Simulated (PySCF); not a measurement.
Species: cis-RuMe2(CO)4, C6H6O4Ru (singlet state).
SMILES: `[CH3][Ru]([CH3])(<-[C-]#[O+])(<-[C-]#[O+])(<-[C-]#[O+])<-[C-]#[O+]`

The closed-shell ground state was solved at several levels (PySCF, density fitting, gas phase). Isolated species at its PBE0-D3(BJ)/def2-SVP geometry, gas phase. Atoms past krypton carry effective core potentials; spin–orbit coupling is left out.

```csv
level,basis functions,total energy (Eh),HOMO (eV),LUMO (eV),gap (eV),dipole (D)
PBE0/pcSseg-1 (def2-TZVP on Ru),240,-627.4905,-7.91,-1.36,6.55,0.49
wB97X-D/pcSseg-1 (def2-TZVP on Ru),240,-627.9237,-9.68,0.42,10.10,0.65
```

**Question.** What might CAM-B3LYP/def2-SVPD (294 basis functions) give for the same quantities?

**Answer.** Total energy -627.4585 Eh, HOMO -9.15 eV, LUMO -0.30 eV, gap 8.85 eV, dipole 0.71 D.

**Question.** Over all these levels, which gives the widest orbital gap and which the narrowest?

**Answer.** wB97X-D/pcSseg-1 (def2-TZVP on Ru) (range-separated hybrid) has the widest, 10.10 eV, and PBE0/pcSseg-1 (def2-TZVP on Ru) (global hybrid, 25 % exact exchange) the narrowest, 6.55 eV. The two share the basis. From the narrowest to the widest the HOMO moves by -1.77 eV and the LUMO by +1.78 eV.

**Question.** How far do the dipole and the HOMO energy spread over the levels?

**Answer.** The dipole runs from 0.49 to 0.71 D (mean 0.61 D) and the HOMO from -9.68 to -7.91 eV.

wB97X-D is run here without its empirical dispersion term; that term would change no orbital, density or response property at a fixed geometry.

Wall-clock times with 17 atoms in the input: wB97X-D/pcSseg-1 Ru:def2-TZVP NMR shielding, 68 s; PBE0/pcSseg-1 Ru:def2-TZVP NMR shielding, 73 s; TDDFT CAM-B3LYP/def2-SVPD, 2.9 min. They ran on one thread of Arm Neoverse V2. Each time covers all that its run computed. The hosts were shared, so the times are rough.
